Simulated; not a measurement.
All-electron atom: No3+ in [Rn] 5f11 6d2 (not the ground configuration). All-electron calculation, Dirac Kohn-Sham, PBE, spin-unpolarised, spherical densities, finite nucleus; open shells are shared between the two j in proportion to 2j + 1; Fermi nuclear charge, rms radius 5.9 fm (estimated from 0.836 A^(1/3) + 0.57 fm). Program: a radial shooting solver on a logarithmic mesh with Libxc functionals.

Normalised radial functions P(r) = r R(r) (large component), r in bohr:

```
   r/bohr * 6p3/2, o 5f7/2, + 6d5/2 (the largest magnitude, 1.09, reaches the edge; | marks zero, & curves that meet)
 0.001054                             &
 0.001428                             &
 0.001935                             &
 0.002623                             &
 0.003555                             &
 0.004817                             &*
 0.006529                             &*
 0.008849                             & *
  0.01199                             &  *
  0.01625                             &   *
  0.02203                             o+  *
  0.02985                             o+   *
  0.04046                             |o+*
  0.05483                             * o +
  0.07431                         *   |   &
   0.1007                       *     |  +   o
   0.1365                          *  +           o
    0.185                         +   |    *         o
   0.2507                       +     |        *  o
   0.3398                            +|* o
   0.4605                 o*          |     +
   0.6241    o              *         |       +
   0.8458  o                          |+     *
    1.146        o          +         |                    *
    1.553           +    o            |                      *
    2.105           +           o     |             *
    2.853                +          o |    *
    3.867                       +     o*
    5.241                           + &
    7.103                             &
```

6p3/2: eigenvalue -56.606 eV, 4 radial nodes at r = 0.0547, 0.153, 0.344, 0.757 bohr, <r> = 1.52 bohr, 90 % of the charge inside 2.18 bohr. 5f7/2: eigenvalue -45.569 eV, 1 radial node at r = 0.359 bohr, <r> = 0.972 bohr, 90 % of the charge inside 1.52 bohr. 6d5/2: eigenvalue -26.413 eV, 3 radial nodes at r = 0.137, 0.356, 0.875 bohr, <r> = 2.16 bohr, 90 % of the charge inside 3.21 bohr.

The run behind this took 0.13 s (wall time) on one thread (processor not recorded).
